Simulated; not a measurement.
Reactions of C₂H₆Te (`CC[TeH]`).

Gas-phase electronic energies from the program, PBE0-D4/def2-TZVP geometries. CCSD(T)/CBS is the MP2 limit (def2-TZVPP, def2-QZVPP) plus CCSD(T) − MP2 in def2-TZVPP, frozen cores. This one scheme is used for every species, atoms too. Functionals use def2-TZVPP. Open shells (•) are unrestricted, without spin–orbit coupling. Spin–orbit coupling would lower the free atoms: a little for Cl. def2 core potentials past Kr. For Se, Te outer-core shells are correlated without core-valence functions, so the limit isn't a true one: a few kJ/mol of doubt a bond, and 10 to 20 or more in all where bonds break to atoms. Scalar relativity is left out up to krypton. One conformer a species, not always the lowest.

```tsv
reaction	CCSD(T)/CBS(def2) (kJ/mol)
`CC[TeH]` + `[OH][Al]([F])[F]` → `CC[O][Al]([F])[F]` + H₂Te	56
`CC[TeH]` + `CC=N` → `C/C=N\C[TeH]` + CH₄	11
`CC[TeH]` + `CC(C)CCl` → `CC[Te]C` + `CCCCl`	-5
`CC[TeH]` + `NC[SiH2]F` → `NC([TeH])[SiH2]F` + `CC`	-22
`CC[TeH]` + `CCC` → `CCC[TeH]` + `CC`	-2
`CC[TeH]` + Cl• → `CC[Te]`• + HCl	?
`CC[TeH]` + `[SiH3][SeH]` → `[SeH][SiH2][TeH]` + `CC`	-98
`CC[TeH]` + H₂S → `CCS` + H₂Te	?
```

(1) Fill in the missing values. (Estimate.)

Largest T1 diagnostic: 0.013, for `[OH][Al]([F])[F]`.

## Answers

(1) The program gave: `CC[TeH]` + Cl• → `CC[Te]`• + HCl: -135.0 kJ/mol; `CC[TeH]` + H₂S → `CCS` + H₂Te: +16.1 kJ/mol.

Wall-clock times of runs on species here (2 to 14 atoms): PBE0-D4/def2-TZVPP single point (21 runs), 0.2 to 21 s each; PBE0-D4/def2-TZVP vibrational analysis (18 runs), 1.5 s to 5 min each. They ran on 2 to 4 threads of various AMD EPYC, Arm Neoverse and Intel Xeon processors (where recorded). Some hosts were shared, and the program was a development build.
